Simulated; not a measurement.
Input:

Input:
```yaml
crystal:
  periodic: [false, false, false]
  atoms:
    - {symbol: Si, position_ang: [0.00714127, 1.04995696, 0.80957954]}
    - {symbol: H, position_ang: [-0.41840924, 1.86076314, -0.40814884]}
    - {symbol: Si, position_ang: [0.01975272, -0.90056355, -0.58375403]}
    - {symbol: H, position_ang: [0.97687736, -0.69981080, -1.70695297]}
    - {symbol: H, position_ang: [-1.33626862, -1.10126450, -1.16589692]}
    - {symbol: H, position_ang: [0.40128468, -2.15119550, 0.11944169]}
basis:
  gaussian:
    orbitals: def2-TZVP
hamiltonian:
  xc: {name: r2SCAN}
relax: {f_tol: 0.003, max_steps: 100}
```

Question: Which total energy does the run end on?

Answer: -581.25854 Eh (r2SCAN/def2-TZVP). The basis has 98 functions.
